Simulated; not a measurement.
All-electron atom: the americium ion Am75+ in [Ar] 3d2. All-electron calculation, scalar-relativistic Kohn-Sham, LDA (Slater exchange, VWN5 correlation), spin-polarised, spherical densities, finite nucleus; open shells are filled with parallel spins first (spin-orbit coupling, left out, can overturn this in heavy ions); Fermi nuclear charge, rms radius 5.9048 fm. Program: a radial shooting solver on a logarithmic mesh with Libxc functionals.

Radial electron density D(r) = 4 pi r^2 rho(r):

r (bohr),D(r) (e/bohr),spin D(r)
0.0005297,11.23,-0.000252
0.0006575,15.03,-0.000336
0.000816,19.98,-0.000443
0.001005,26.07,-0.000574
0.001247,34.03,-0.000743
0.001547,43.90,-0.000947
0.001921,55.80,-0.00119
0.002365,69.15,-0.00144
0.002935,84.56,-0.00172
0.003642,100.7,-0.00198
0.004521,116.1,-0.00216
0.005566,128.4,-0.00215
0.006908,136.3,-0.00171
0.008573,137.8,-0.0000791
0.01064,132.8,0.00489
0.0131,125.0,0.0186
0.01626,119.7,0.0584
0.02018,124.4,0.166
0.02504,141.6,0.439
0.03083,163.4,1.04
0.03827,174.9,2.35
0.0475,159.7,4.77
0.05895,121.9,8.57
0.07316,88.64,13.2
0.09007,82.89,16.9
0.1118,93.20,17.5
0.1387,86.30,13.7
0.1722,53.46,7.61
0.212,21.02,2.89
0.2631,4.468,0.631
0.3266,0.4693,0.0722
0.4053,0.02100,0.00370

D(r) has 3 maxima, at r = 0.00804, 0.0383, 0.119 bohr, and minima at 0.0167, 0.0845 bohr, inside which lie 1.85, 10.67 electrons.

Cost: the calculation behind this took 0.12 s on one thread (processor not recorded).
